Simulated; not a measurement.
The numbers below are computed, except where a source is named.
Task: The tennessine ion Ts15+ is in [Rn] 5f14 6d(3/2: 2, 5/2: 0). Level of theory: Dirac Kohn-Sham, PBE, spin-unpolarised, spherical densities, finite nucleus; Fermi nuclear charge, rms radius of each element as measured or else 0.836 A^(1/3) + 0.57 fm (a radial shooting solver on a logarithmic mesh with Libxc functionals). Sub-shells are occupied by j as written (lower j first in brackets). One electron is removed from 6p3/2, 5f5/2, 5f7/2, 6d3/2 in turn, with full relaxation. Which removal costs least, and what does each cost?

Result: 6d3/2 269.14 eV; 6p3/2 333.61 eV; 5f7/2 397.42 eV; 5f5/2 407.10 eV. The 6d3/2 electron leaves first.

Timing: 5 timed runs behind this took 0.25 to 0.29 s of wall time each (median 0.27 s), on one thread (processor not recorded).
